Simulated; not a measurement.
Consider the cleavage of the B–Si bond: `B[Si](C)(F)[SiH3]` + `BO` → `BOB` + `C[SiH](F)[SiH3]`.

Gas-phase electronic energies from the program, PBE0-D4/def2-TZVP geometries. CBS: MP2 limit from def2 TZ/QZ plus the TZ coupled-cluster correction, frozen cores. This one scheme is used for every species. DFT in def2-TZVPP. B3LYP here is the variant with VWN-RPA as its local correlation; programs differ in this.

(1) Is it downhill or uphill in electronic energy at CCSD(T)/CBS, and by how much? (Estimate.)

(2) What do these levels give: r2SCAN-D4, PBE0-D4, ωB97X-V, B3LYP, HF/def2-TZVPP, MP2/def2-TZVPP, CCSD/def2-TZVPP, CCSD(T)/def2-TZVPP, MP2/def2-QZVPP, SCS-MP2/def2-QZVPP, HF/CBS(def2), CCSD/CBS(def2)? (Estimate.)

Largest T1 diagnostic among the species: 0.014.

## Answers

(1) The program gave: Downhill: ΔE = -31.4 kcal/mol.

(2) Computed: r2SCAN-D4 -29.6, PBE0-D4 -28.6, ωB97X-V -31.2, B3LYP -32.2, HF/def2-TZVPP -37.3, MP2/def2-TZVPP -32.8, CCSD/def2-TZVPP -31.9, CCSD(T)/def2-TZVPP -31.3, MP2/def2-QZVPP -33.0, SCS-MP2/def2-QZVPP -33.7, HF/CBS(def2) -37.7, CCSD/CBS(def2) -32.0 kcal/mol.

In def2-TZVPP, CCSD(T) changes the Hartree–Fock value by +6.0 kcal/mol (the triples alone add +0.7 kcal/mol) and MP2 changes it by +4.5 kcal/mol. The D4 term adds +1.1 kcal/mol with B3LYP and +0.6 kcal/mol with PBE0; it sums over pairs of atoms, weighted by their polarisabilities, and B3LYP, whose exchange is more repulsive, gets the larger term. From PBE to PBE0 (25 % exact exchange), in def2-TZVPP and without D4, ΔE moves by −1.9 kcal/mol.

Wall times of runs on species here (5 to 13 atoms): r2SCAN-D4/def2-TZVPP single point (4 runs), 1.5 to 5.5 s each; wB97X-V/def2-TZVPP single point (4 runs), 2.1 to 9.5 s each; PBE0-D4/def2-TZVP vibrational analysis (3 runs), 13 s to 1.7 min each; CCSD(T)/def2-QZVPP single point (2 runs), 37 to 71 s each. They ran on 2 to 4 threads of various Arm Neoverse and Intel Xeon processors (where recorded). Some hosts were shared, and the program was a development build.
